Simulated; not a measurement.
Task: Predict a relaxed structure of [W(OAc)(CO)5]- (C7H3O7W⁻), charge -1, singlet, at PBE-D4/def2-SVP.

Result: 
Cartesian coordinates in Å:
```
W -0.764 0.889 0.213
O 0.109 -0.965 -0.617
C 1.302 -1.335 -0.273
C 1.739 -2.658 -0.919
O 2.065 -0.737 0.504
H 2.806 -2.859 -0.710
H 1.561 -2.632 -2.013
H 1.125 -3.489 -0.514
C -1.574 2.556 0.946
O -2.037 3.546 1.389
C -2.543 -0.073 0.557
O -3.587 -0.562 0.766
C 1.011 1.919 -0.095
O 1.962 2.575 -0.246
C -1.456 1.419 -1.644
O -1.888 1.770 -2.674
C -0.082 0.415 2.115
O 0.251 0.219 3.215
```
The metal has 6 neighbours: O 2.21 Å, C 1.99 Å, C 2.05 Å, C 2.08 Å, C 2.05 Å, C 2.08 Å. This is one stationary point.

In the def2 sets W takes a core potential; there is no spin–orbit coupling. The relaxation made no stability test and no search for a lower SCF solution.

Cost: the PBE-D4/def2-SVP relaxation behind this (18 atoms in its input) took 17 s (wall time) on 4 threads of Intel Xeon 6975P-C. The host was shared, and the program was a development build.
